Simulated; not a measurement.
Results of a calculation; reference values are marked as such.
Task: The americium ion Am+, [Rn] 5f7 7s1. Code: a radial shooting solver on a logarithmic mesh with Libxc functionals. Model: non-relativistic Kohn-Sham, exchange-only B88, spin-polarised, spherical densities, point nucleus. Every spin shell is full or empty, so the densities are truly spherical. Functionals are evaluated on that one density, not self-consistently. Rank these exchange functionals by their error against the exact value of the orbitals, and give that value: LDA, B88, PW91, PW86, OPTX, WC, AM05, G96, EV93, TPSS, SCAN, MS2, Tao-Mo, TASK.

Result: Exact: -454.631 hartree. From best to worst, with 100 (|E| - |E exact|)/|E exact| (equal figures are ties): SCAN +0.02, PW91 +0.05, B88 +0.06, PW86 -0.44, TPSS -0.46, G96 +0.48, EV93 -0.55, WC -0.57, MS2 -0.67, Tao-Mo -0.82, TASK -1.70, OPTX +2.10, AM05 -3.35, LDA -3.51.

The run behind this took 0.3 s on one thread (processor not recorded).
